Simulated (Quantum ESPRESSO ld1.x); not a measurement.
Species: Lr+. Configuration: [Rn] 5f14 7s2 (the NIST ground configuration). All-electron calculation, scalar-relativistic Kohn-Sham, LDA (Slater exchange, Perdew-Zunger correlation), spin-polarised, spherical densities, point nucleus, Latter tail correction. Program: ld1.x of Quantum ESPRESSO 7.5.

Radial electron density D(r) = 4 pi r^2 rho(r):

```
   r/bohr * D(r) (the largest magnitude, 210, reaches the edge; | marks zero)
0.0007874 |       *
0.0009167 |         *
 0.001076 |           *
 0.001262 |             *
 0.001481 |                *
 0.001739 |                  *
  0.00204 |                      *
 0.002375 |                         *
 0.002787 |                            *
 0.003271 |                               *
 0.003838 |                                  *
 0.004504 |                                     *
 0.005286 |                                       *
 0.006154 |                                        *
 0.007221 |                                        *
 0.008474 |                                       *
 0.009945 |                                     *
  0.01167 |                                   *
  0.01369 |                                  *
  0.01607 |                                  *
  0.01871 |                                     *
  0.02196 |                                         *
  0.02577 |                                               *
  0.03024 |                                                    *
  0.03548 |                                                      *
  0.04164 |                                                    *
  0.04847 |                                                *
  0.05688 |                                            *
  0.06675 |                                           *
  0.07834 |                                               *
  0.09193 |                                                    *
   0.1079 |                                                     *
   0.1256 |                                               *
   0.1474 |                                       *
    0.173 |                                  *
    0.203 |                                     *
   0.2382 |                                        *
   0.2795 |                                     *
   0.3254 |                            *
   0.3818 |                   *
   0.4481 |              *
   0.5259 |              *
   0.6171 |              *
   0.7242 |            *
   0.8498 |         *
   0.9893 |      *
    1.161 |    *
    1.362 |   *
    1.599 | *
    1.876 |*
    2.202 |*
    2.563 *
    3.008 *
     3.53 *
    4.142 *
    4.861 *
    5.705 *
    6.641 *
    7.793 *
    9.146 *
```

D(r) has 5 maxima, at r = 0.00661, 0.0358, 0.102, 0.244, 0.556 bohr, and minima at 0.0143, 0.0631, 0.176, 0.489 bohr, inside which lie 1.80, 10.66, 30.25, 63.36 electrons.

Cost: the run behind this took 1.7 s on one thread (processor not recorded).
